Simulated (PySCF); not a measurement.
C5H9NO, triplet, geometry from GFN2-xTB (a higher spin typed on purpose: for a closed-shell molecule this is an excited state). Base run: M062X/3-21G run with PySCF.

Here is a job for PySCF.
```python
from pyscf import gto, scf, dft

mol = gto.M(
    atom='''
C     2.031042   -0.190246   -0.018387
N     0.722930    0.368497    0.135533
C     0.153331    1.029615   -1.010573
C    -1.342291    1.066107   -0.716358
C    -1.565660   -0.283940   -0.043709
C    -0.303599   -0.444120    0.820094
O     0.078266   -1.600606    1.236400
H     2.720820    0.617108   -0.271752
H     2.083135   -0.948732   -0.810717
H     2.316447   -0.657193    0.922996
H     0.352134    0.470394   -1.937820
H     0.605970    2.021560   -1.113300
H    -1.566643    1.870570   -0.016417
H    -1.942745    1.196424   -1.615029
H    -2.445600   -0.316004    0.597453
H    -1.647097   -1.093255   -0.781757
''',
    basis='3-21g',
    charge=0,
    spin=2,
    verbose=4,
)

mf = dft.UKS(mol)
mf.xc = 'm062x'
mf.kernel()
mf.analyze()
```

The base run was repeated with changes; each row names its change, and settings that it needs were set with it.

```json
[
 {"change": "base", "ΔE vs base (µEh)": "0.0", "fitting functions": "-", "dipole (D)": "3.35"},
 {"change": "auxbasis = def2-universal-jfit", "ΔE vs base (µEh)": "1526", "fitting functions": "442", "dipole (D)": "3.35"},
 {"change": "auxbasis = even-tempered beta=3.0", "ΔE vs base (µEh)": "-8379", "fitting functions": "295", "dipole (D)": "3.38"},
 {"change": "auxbasis = even-tempered beta=1.6", "ΔE vs base (µEh)": "-3394", "fitting functions": "653", "dipole (D)": "3.36"},
 {"change": "only_dfj = on; auxbasis = def2-universal-jfit", "ΔE vs base (µEh)": "-765", "fitting functions": "442", "dipole (D)": "3.34"},
 {"change": "auxbasis = even-tempered beta=2.0", "ΔE vs base (µEh)": "-3657", "fitting functions": "458", "dipole (D)": "3.37"},
 {"change": "auxbasis = def2-universal-jkfit", "ΔE vs base (µEh)": "-6.5", "fitting functions": "691", "dipole (D)": "3.35"},
 {"change": "auxbasis = cc-pvqz-jkfit", "ΔE vs base (µEh)": "2.4", "fitting functions": "1201", "dipole (D)": "3.35"},
 {"change": "auxbasis = cc-pvtz-ri", "ΔE vs base (µEh)": "-30.5", "fitting functions": "837", "dipole (D)": "3.35"},
 {"change": "auxbasis = def2-tzvp-ri", "ΔE vs base (µEh)": "-252", "fitting functions": "667", "dipole (D)": "3.35"}
]
```

A fitting set is made for a task (jfit for Coulomb, jkfit for Coulomb and exchange, ri for correlation) and for a family of orbital bases.

Open shells are given as the SCF converged; they aren't shown to be the lowest states, and a large step between rows can be another state.
